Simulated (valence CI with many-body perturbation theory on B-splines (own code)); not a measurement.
Level structure of Ac¹⁷⁺

Computed by valence CI with perturbative core correlation (CI+MBPT): four valence electrons over a frozen Dirac-Fock core [Xe] 4f14, a basis of 7 s, 7 p, 8 d, 6 f, 4 g, 1 h functions for each j, with the one-electron correlation potential Σ1 (screened to all orders), the two-electron term Σ2, the three-electron term Σ3, Breit, model QED; selected single and double excitations, second order for the rest, scaled by the run's own slope (own B-spline code, finite nucleus).

No measured spectrum was set against this ion. As an estimate, terms of the open shell hold to 2 to 4 % of their energy, and close levels can change places. Only levels of the ground parity were solved; by the run's estimate the other parity begins above the list, which can be wrong where configurations are misplaced.

Levels 1 to 31 of 31, with energies above the lowest level, (5d3/2^4) J=0. "Leading %" is the weight of the configuration and term that name the level; weights of strongly mixed levels are sums over their largest components and can fall short, so below about 35 % the name and the second component can differ from the true leading terms, or belong to a minority configuration. In the jj column 3d3/2^4 stands for four electrons in 3d with j = 3/2.

| No. | Configuration | Term | J | E (cm⁻¹) | Leading % | Second component | g | Leading jj |
| --- | --- | --- | --- | --- | --- | --- | --- | --- |
| 1 | 5d4 | 3P | 0 | 0.0 | 56 | 32 % 5d4 5D |  | 5d3/2^4 (96 %) |
| 2 | 5d4 | 5D | 1 | 47494 | 65 | 35 % 5d4 3P | 1.499 | 5d3/2^3 5d5/2 (97 %) |
| 3 | 5d4 | 5D | 2 | 67287 | 53 | 13 % 5d4 3D | 1.292 | 5d3/2^3 5d5/2 (82 %) |
| 4 | 5d4 | 3F | 4 | 68438 | 29 | 23 % 5d4 3H | 1.094 | 5d3/2^3 5d5/2 (96 %) |
| 5 | 5d4 | 5D | 3 | 73807 | 31 | 27 % 5d4 3F | 1.190 | 5d3/2^3 5d5/2 (86 %) |
| 6 | 5d4 | 5D | 0 | 110700 | 62 | 20 % 5d4 1S |  | 5d3/2^2 5d5/2^2 (95 %) |
| 7 | 5d4 | 5D | 2 | 114520 | 36 | 24 % 5d4 3F | 1.166 | 5d3/2^2 5d5/2^2 (85 %) |
| 8 | 5d4 | 5D | 4 | 115420 | 40 | 40 % 5d4 3H | 1.160 | 5d3/2^2 5d5/2^2 (95 %) |
| 9 | 5d4 | 5D | 3 | 117710 | 44 | 40 % 5d4 3G | 1.128 | 5d3/2^2 5d5/2^2 (85 %) |
| 10 | 5d4 | 3H | 5 | 125820 | 68 | 31 % 5d4 3G | 1.084 | 5d3/2^2 5d5/2^2 (99 %) |
| 11 | 5d4 | 3P | 1 | 130030 | 47 | 35 % 5d4 3D | 1.147 | 5d3/2^2 5d5/2^2 (92 %) |
| 12 | 5d4 | 3H | 6 | 131700 | 51 | 48 % 5d4 1I | 1.085 | 5d3/2^2 5d5/2^2 (98 %) |
| 13 | 5d4 | 3F | 3 | 137970 | 44 | 28 % 5d4 3D | 1.106 | 5d3/2^2 5d5/2^2 (94 %) |
| 14 | 5d4 | 3G | 4 | 138360 | 58 | 36 % 5d4 1G | 1.034 | 5d3/2^2 5d5/2^2 (97 %) |
| 15 | 5d4 | 3D | 2 | 139700 | 34 | 31 % 5d4 3F | 1.101 | 5d3/2^2 5d5/2^2 (95 %) |
| 16 | 5d4 | 3F | 2 | 159290 | 45 | 30 % 5d4 3P | 1.004 | 5d3/2^2 5d5/2^2 (92 %) |
| 17 | 5d4 | 3F | 4 | 163690 | 60 | 17 % 5d4 5D | 1.226 | 5d3/2^2 5d5/2^2 (77 %) |
| 18 | 5d4 | 3P | 2 | 181830 | 42 | 30 % 5d4 1D | 1.204 | 5d3/2^2 5d5/2^2 (85 %) |
| 19 | 5d4 | 3F | 3 | 181870 | 46 | 22 % 5d4 5D | 1.163 | 5d3/2 5d5/2^3 (94 %) |
| 20 | 5d4 | 1G | 4 | 182490 | 31 | 22 % 5d4 3F | 1.122 | 5d3/2 5d5/2^3 (76 %) |
| 21 | 5d4 | 3D | 1 | 189560 | 59 | 25 % 5d4 3P | 0.911 | 5d3/2 5d5/2^3 (94 %) |
| 22 | 5d4 | 3G | 5 | 191080 | 68 | 31 % 5d4 3H | 1.146 | 5d3/2 5d5/2^3 (99 %) |
| 23 | 5d4 | 1I | 6 | 193530 | 51 | 48 % 5d4 3H | 1.079 | 5d3/2 5d5/2^3 (98 %) |
| 24 | 5d4 | 3P | 0 | 197280 | 61 | 38 % 5d4 1S |  | 5d3/2 5d5/2^3 (53 %) |
| 25 | 5d4 | 3F | 2 | 203710 | 51 | 38 % 5d4 3P | 1.046 | 5d3/2 5d5/2^3 (87 %) |
| 26 | 5d4 | 1F | 3 | 206900 | 37 | 35 % 5d4 3D | 1.091 | 5d3/2 5d5/2^3 (96 %) |
| 27 | 5d4 | 1S | 0 | 224340 | 72 | 24 % 5d4 3P |  | 5d3/2^2 5d5/2^2 (45 %) |
| 28 | 5d4 | 3P | 1 | 227590 | 92 | 6 % 5d4 3D | 1.439 | 5d3/2 5d5/2^3 (97 %) |
| 29 | 5d4 | 3F | 3 | 227810 | 66 | 30 % 5d4 1F | 1.063 | 5d3/2 5d5/2^3 (99 %) |
| 30 | 5d4 | 1G | 4 | 231320 | 72 | 20 % 5d4 3F | 1.044 | 5d3/2 5d5/2^3 (93 %) |
| 31 | 5d4 | 1D | 2 | 235680 | 64 | 26 % 5d4 3P | 1.120 | 5d3/2 5d5/2^3 (74 %) |

The ionisation energy to 5d3 4F_3/2 of the next ion comes out as 390.98 eV (NIST: 390 ± 3 eV (theoretical)). All 31 levels together are meant to be complete up to 245070 cm⁻¹.

Timing: the calculation behind this took 64 s of wall time on one thread of Arm Neoverse V2. The host was shared with other jobs.
